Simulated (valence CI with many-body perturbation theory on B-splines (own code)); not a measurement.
## Mt²⁷⁺: electric-dipole lines

Calculated by configuration interaction combined with many-body perturbation theory (CI+MBPT): four valence electrons over a frozen Dirac-Fock core [Xe] 4f14 5d10, radial functions for each j: 7 s, 7 p, 7 d, 7 f, 4 g, 2 h, with the one-electron correlation potential Σ1 (screened to all orders), the two-electron term Σ2, the three-electron term Σ3, Breit, model QED; selected single and double excitations, second order for the rest, scaled by the run's own slope (own B-spline code, finite nucleus).

The last digits are not significant, and no measured levels were compared; by estimate large intervals hold to a few tenths of a per cent, small ones and those within an open d or f shell to about a per cent. The start configuration was taken from a lighter ion of the sequence.

Lines 151 to 200 of 554 in falling wavelength, among levels below 269090 cm⁻¹, chosen from the strongest by gf and those to the six lowest levels. Wavelengths and rates use the calculated energies. Electric multipoles are in the length gauge, E1 and E2 with the static RPA response of the core. Weak lines are less certain than strong ones. Lines between different terms over intervals too small for the method are left out, as are lines whose strength nearly cancels. Where a level lies close to another of its J and parity, the split of strength between their lines is uncertain. The highest levels of a list are the least certain.

Levels are named by their leading jj configuration (3d3/2^4 stands for four electrons in 3d with j = 3/2), which in mixed levels can hold well under half, so a name can repeat and another be missing. Letters in brackets count levels of one name in rising energy.

```
λ vac (Å)                       Upper                       Lower   A (s⁻¹)  log gf  Branch %
     1839     (5f5/2^3 5f7/2) J=6 [b]  (5f5/2^2 5f7/2 6s) J=5 [a]  1.13e+04   -4.13      38.1
     1836   (5f5/2^2 5f7/2^2) J=3 [d]  (5f5/2^2 5f7/2 6s) J=2 [d]  1.52e+04   -4.27      15.6
     1826     (5f5/2 5f7/2^3) J=4 [f]        (5f7/2^3 6s) J=4 [a]  2.50e+04   -3.95       2.1
     1818     (5f5/2 5f7/2^3) J=5 [b]  (5f5/2 5f7/2^2 6s) J=4 [d]  6.51e+03   -4.45       2.1
     1812     (5f5/2 5f7/2^3) J=8 [b]  (5f5/2 5f7/2^2 6s) J=8 [b]  9.71e+03   -4.09      10.0
     1811  (5f5/2 5f7/2^2 6s) J=8 [a]         (5f5/2^3 5f7/2) J=7  5.92e+03   -4.31      32.3
     1799   (5f5/2^2 5f7/2^2) J=7 [c]  (5f5/2 5f7/2^2 6s) J=7 [a]  3.86e+03   -4.55       3.9
     1796  (5f5/2^2 5f7/2 6s) J=2 [b]               (5f5/2^4) J=2  1.64e+04   -4.40      85.5
     1794     (5f5/2^3 5f7/2) J=3 [c]  (5f5/2^2 5f7/2 6s) J=4 [a]  8.47e+03   -4.54      19.5
     1785  (5f5/2 5f7/2^2 6s) J=2 [c]      (5f5/2 5f7/2 6s^2) J=3  1.27e+04   -4.52      11.2
     1781     (5f5/2 5f7/2^3) J=8 [a]  (5f5/2 5f7/2^2 6s) J=7 [a]  3.53e+03   -4.54      13.3
     1777        (5f7/2^3 6s) J=5 [a]   (5f5/2^2 5f7/2^2) J=5 [b]  1.26e+04   -4.18      13.9
     1770  (5f5/2^2 5f7/2 6s) J=3 [e]      (5f5/2 5f7/2 6s^2) J=4  8.04e+03   -4.58       5.0
     1769     (5f5/2 5f7/2^3) J=6 [d]        (5f7/2^3 6s) J=5 [b]  4.20e+04   -3.59       7.1
     1753        (5f7/2^3 6s) J=3 [b]     (5f5/2 5f7/2^3) J=3 [a]  9.84e+03   -4.50       1.4
     1749   (5f5/2^2 5f7/2^2) J=6 [b]  (5f5/2^2 5f7/2 6s) J=6 [b]  9.48e+03   -4.25      33.7
     1746     (5f5/2 5f7/2^3) J=7 [b]  (5f5/2 5f7/2^2 6s) J=7 [b]  4.01e+03   -4.56       6.3
     1746            (5f7/2^3 6s) J=7   (5f5/2^2 5f7/2^2) J=8 [b]  2.38e+04   -3.79      36.9
     1745   (5f5/2^2 5f7/2^2) J=6 [e]  (5f5/2 5f7/2^2 6s) J=6 [a]  6.99e+03   -4.38       8.8
     1740     (5f5/2^3 5f7/2) J=6 [b]  (5f5/2^2 5f7/2 6s) J=6 [a]  7.14e+03   -4.38      24.0
     1728  (5f5/2^2 5f7/2 6s) J=3 [b]               (5f5/2^4) J=2  5.38e+03   -4.77      16.0
     1721  (5f5/2 5f7/2^2 6s) J=3 [d]   (5f5/2^2 5f7/2^2) J=4 [a]  1.23e+04   -4.42       4.9
     1713        (5f7/2^3 6s) J=3 [b]     (5f5/2 5f7/2^3) J=2 [a]  2.15e+04   -4.18       3.1
     1708   (5f5/2^2 5f7/2^2) J=6 [f]  (5f5/2 5f7/2^2 6s) J=6 [d]  2.92e+04   -3.78       8.8
     1700  (5f5/2^2 5f7/2 6s) J=4 [a]               (5f5/2^4) J=4  3.02e+03   -4.93      55.4
     1688  (5f5/2 5f7/2^2 6s) J=5 [c]     (5f5/2^3 5f7/2) J=5 [b]  1.24e+04   -4.24      18.2
     1684  (5f5/2 5f7/2^2 6s) J=4 [f]     (5f5/2^3 5f7/2) J=3 [c]  7.02e+03   -4.57       3.9
     1668  (5f5/2^2 5f7/2 6s) J=5 [c]          (5f5/2^2 6s^2) J=4  6.56e+03   -4.52      30.2
     1667   (5f5/2^2 5f7/2^2) J=3 [d]  (5f5/2^2 5f7/2 6s) J=3 [d]  1.21e+04   -4.45      12.4
     1662            (5f7/2^3 6s) J=6   (5f5/2^2 5f7/2^2) J=6 [b]  1.57e+04   -4.07      24.1
     1648   (5f5/2^2 5f7/2^2) J=6 [f]  (5f5/2 5f7/2^2 6s) J=5 [d]  1.48e+04   -4.10       4.5
     1636            (5f7/2^3 6s) J=8   (5f5/2^2 5f7/2^2) J=8 [a]  1.09e+04   -4.13      37.4
     1628        (5f7/2^3 6s) J=3 [b]     (5f5/2 5f7/2^3) J=4 [a]  1.39e+04   -4.41       2.0
     1626        (5f7/2^3 6s) J=4 [b]     (5f5/2 5f7/2^3) J=3 [a]  3.90e+04   -3.86       8.8
     1602   (5f5/2^2 5f7/2^2) J=7 [b]  (5f5/2^2 5f7/2 6s) J=6 [b]  7.28e+03   -4.38      52.8
     1594  (5f5/2^2 5f7/2 6s) J=3 [a]               (5f5/2^4) J=4  7.48e+03   -4.70      83.8
     1583     (5f5/2 5f7/2^3) J=2 [b]  (5f5/2 5f7/2^2 6s) J=1 [a]  1.48e+04   -4.56       3.5
     1578  (5f5/2 5f7/2^2 6s) J=4 [c]     (5f5/2^3 5f7/2) J=3 [b]  8.79e+03   -4.53       8.7
     1571   (5f5/2^2 5f7/2^2) J=6 [e]  (5f5/2 5f7/2^2 6s) J=7 [a]  1.05e+04   -4.29      13.3
     1559  (5f5/2^2 5f7/2 6s) J=3 [c]               (5f5/2^4) J=2  3.76e+03   -5.02      11.7
     1556     (5f5/2 5f7/2^3) J=6 [b]  (5f5/2 5f7/2^2 6s) J=5 [b]  6.70e+03   -4.50       3.0
     1555     (5f5/2^3 5f7/2) J=4 [a]            (5f5/2^3 6s) J=4  9.10e+02   -5.53      25.2
     1553  (5f5/2^2 5f7/2 6s) J=5 [b]               (5f5/2^4) J=4  2.19e+03   -5.06      42.8
     1553  (5f5/2 5f7/2^2 6s) J=7 [b]         (5f5/2^3 5f7/2) J=8  1.52e+04   -4.08      58.7
     1552  (5f5/2 5f7/2^2 6s) J=3 [d]      (5f5/2 5f7/2 6s^2) J=2  1.34e+04   -4.47       5.4
     1542          (5f7/2^2 6s^2) J=6  (5f5/2^2 5f7/2 6s) J=7 [b]  1.31e+04   -4.22       9.6
     1540  (5f5/2 5f7/2^2 6s) J=6 [b]     (5f5/2^3 5f7/2) J=6 [a]  1.81e+04   -4.08      73.2
     1535  (5f5/2 5f7/2^2 6s) J=5 [e]     (5f5/2^3 5f7/2) J=6 [b]  1.08e+04   -4.38       8.3
     1531        (5f7/2^3 6s) J=4 [a]   (5f5/2^2 5f7/2^2) J=5 [b]  2.71e+04   -4.07      12.3
     1530        (5f7/2^3 6s) J=5 [b]   (5f5/2^2 5f7/2^2) J=6 [c]  2.04e+04   -4.10       7.7
```

Run time: the run behind this took 4.1 min of wall time on one thread of Intel Xeon at 2.3 GHz. The host was shared with other jobs, which can slow a run.
